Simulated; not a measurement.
Ideal-gas functions of F2HO2V (`[O]=[V]([OH])([F])[F]`) at 400 K and 1 bar, from a frequency run at PBE0-D4/def2-TZVP.

Molar mass 121.95 g/mol, point group Cs (symmetry number 1), electronic degeneracy 1, moments of inertia 128.975, 130.584, 150.59 u Å². Harmonic wavenumbers (cm⁻¹, unscaled): 211, 223, 264, 294, 311, 443, 672, 745, 813, 841, 1163, 3872.

Use S(trans) = R[1.5 ln M + 2.5 ln T − 1.1517]; rotational temperatures θ = 24.2544 K / I; S(rot) = R[ln(√π/σ · √(T³/θAθBθC)) + 1.5]; for each mode x = 1.438777 ν̃/T, S = R[x/(eˣ − 1) − ln(1 − e⁻ˣ)] and H = RT x/(eˣ − 1); 1 cm⁻¹ = 0.0119627 kJ/mol; R = 8.31446 J/(mol·K).

**Question.** By hand: the entropy, in J/(mol·K).

**Answer.** Translation 174.9. Rotation: θ = 0.1881, 0.1857, 0.1611 K, giving 113.5. Vibration, mode by mode: 10.80, 10.37, 9.05, 8.23, 7.80, 5.27, 2.74, 2.23, 1.84, 1.70, 0.67, 0.00, in all 60.7. Electronic 0.0. Sum 349.1 J/(mol·K).

**Question.** By hand: H − E and G − E in kJ/mol, counted from the electronic energy.

**Answer.** Zero-point energy ½ × 9852 × 0.0119627 = 58.9; thermal vibration 14.1; translation, rotation and pV give 4 RT = 13.3. H − E = 86.3 kJ/mol, and G − E = 86.3 − 400 × 349.1/1000 = -53.3 kJ/mol.

Vibration gives 17 % of the entropy. The sum counts one conformer and one mirror image; others add a mixing term.

Wall times of runs on this molecule (6 atoms): PBE0-D4/def2-TZVP relaxation, 44 s; PBE0-D4/def2-TZVP vibrational analysis, 1.7 min. They ran on 4 threads (processor not recorded). The program was a development build.
